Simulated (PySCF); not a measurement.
In(H)3(OH2) (H5InO), SMILES O.[InH3] (of its parts, which are bonded in the computed structure), neutral, multiplicity 1. The structure is a stationary point at r2SCAN-D4/def2-TZVP. The def2 effective core potentials stand for the cores of In; spin–orbit coupling is left out.

Method: r2SCAN-D4/def2-TZVP (PySCF).

Harmonic wavenumbers (cm⁻¹): 82, 229, 257, 291, 424, 540, 598, 604, 645, 1622, 1762, 1770, 1808, 3764, 3866. Rotational constants (GHz): 47.90, 5.057, 5.019; symmetry number 1.

Task: Work out the zero-point energy and the ideal-gas rigid-rotor harmonic-oscillator thermochemistry at 298.15 K and 1 atm.

Result: ZPE = ½ Σ hcν = ½ × 18262 cm⁻¹ = 109.23 kJ/mol. H − E(el) = 127.40 kJ/mol. Entropy in J/(mol K): translation 170.00, rotation 96.63, vibration 48.64, total 315.28. G − E(el) = 33.40 kJ/mol. Cp = 87.26 J/(mol K). Modes under 150 cm⁻¹ make the vibrational entropy uncertain.
